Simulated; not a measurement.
Stepwise reaction of `[CH3][Ge]([CH3])([CH3])[C]#N` with hydrogen, as a gas-phase model of exchange steps in deposition or etching. ΔE in kJ/mol; ΔG adds harmonic PBE0-D4 terms to CCSD(T)/CBS, at 1 bar.

Program: an electronic-structure code. Geometries: PBE0-D4/def2-TZVP. ΔE: electronic, gas phase. CBS: MP2 limit from def2 TZ/QZ plus the TZ coupled-cluster correction, frozen cores. This one scheme is used for every species. Functionals use def2-TZVPP. B3LYP here is the variant with VWN-RPA as its local correlation; programs differ in this. For Ge outer-core shells are correlated without core-valence functions, which leaves a few kJ/mol of doubt a bond. Scalar relativity is left out up to krypton.

```tsv
step	reaction	PBE-D4	B3LYP-D4	ωB97M-V	CCSD(T)/CBS	ΔG(400 K)
1	`[CH3][Ge]([CH3])([CH3])[C]#N` + H₂ → `[CH3][GeH]([CH3])[C]#N` + CH₄	-30.2	-33.8	-31.2	-28.6	-26.6
3	`[CH3][GeH2][C]#N` + H₂ → `N#[C][GeH3]` + CH₄	-30.7	-34.9	-32.4	-29.3	-20.7
```

Task: Give the row of step 2, `[CH3][GeH]([CH3])[C]#N` + H₂ → `[CH3][GeH2][C]#N` + CH₄. (An estimate is asked.)

Result: The calculation gave: 
```
step                                                  reaction  PBE-D4  B3LYP-D4  ωB97M-V  CCSD(T)/CBS  ΔG(400 K)
   2  `[CH3][GeH]([CH3])[C]#N` + H₂ → `[CH3][GeH2][C]#N` + CH₄   -30.5     -34.4    -31.8        -29.2      -23.9
```

Task: By hand: ΔE of the 3 steps together at CCSD(T)/CBS.

Result: (-28.6) + (-29.2) + (-29.3) = -87.1 kJ/mol, or -29.0 kJ/mol a step.

In ΔE the steps differ by no more than 0.7 kJ/mol. All are downhill at CCSD(T)/CBS. ΔG lies between -26.6 and -20.7 kJ/mol a step. PBE-D4 differs from CCSD(T)/CBS by -1.6 to -1.3 kJ/mol a step. Isolated molecules leave out the surface, adducts and barriers. Largest T1 diagnostic: 0.013.

Wall times of runs on species here (2 to 15 atoms): PBE-D4/def2-TZVPP single point (6 runs), 0.1 to 8.6 s each on 2 to 4 threads; PBE0-D4/def2-TZVP vibrational analysis (6 runs), 0.15 s to 6 min each on 2 to 4 threads, plus one NVIDIA H100 GPU for one of the runs. The processor was Arm Neoverse V1 (where recorded). Some hosts and some GPUs were shared, and the program was a development build.
